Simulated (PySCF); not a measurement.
# Fm⁹²⁺ (fermium, charge +92) across methods

[He] 2s2 2p4, high-spin 3P determinant. Computed with PySCF 2.14 in an even-tempered Gaussian basis (17 s from 84 bohr⁻², ratio 2.2; 10 p from 110 bohr⁻², ratio 2.2; 5 d from 410 bohr⁻², ratio 2.4; 5 f from 620 bohr⁻², ratio 2.4; 4 g from 930 bohr⁻², ratio 2.4), with no relativity, point nucleus.

| method | E (hartree) | mean ε 2s β (eV) | mean ε 2p α (eV) | mean ε 2p β (eV) | Σ⟨r²⟩ (bohr²) | ⟨S²⟩ |
| --- | --- | --- | --- | --- | --- | --- |
| r2SCAN | -16941.68 | -30734.3 | -30426.0 | -30345.9 | 0.02241 | 2.000 |
| r2SCAN0 | -16941.71 | -30775.7 | -30475.5 | -30392.4 | 0.02241 | 2.000 |
| PBE | -16940.54 | -30718.2 | -30397.6 | -30322.9 | 0.02242 | 2.000 |
| UHF | -16941.50072 | -30898.2 | -30622.8 | -30530.6 | 0.02241 | 2.000 |
| PBE0 | -16940.86 | -30763.7 | -30454.3 | -30375.2 | 0.02242 | 2.000 |
| LDA | -16930.13 | -30705.7 | -30388.7 | -30304.4 | 0.02243 | 2.000 |

Problem. Estimate the same row for r2SCANh.

Solution. E (hartree) = -16941.69; mean ε 2s β (eV) = -30750.9; mean ε 2p α (eV) = -30445.8; mean ε 2p β (eV) = -30364.5; Σ⟨r²⟩ (bohr²) = 0.02241; ⟨S²⟩ = 2.000.

A non-relativistic calculation at this Z misses sizeable relativistic shifts. Spin-orbit coupling is strong in this species (close to jj coupling), so the high-spin LS determinant is a model state, not a physical level.
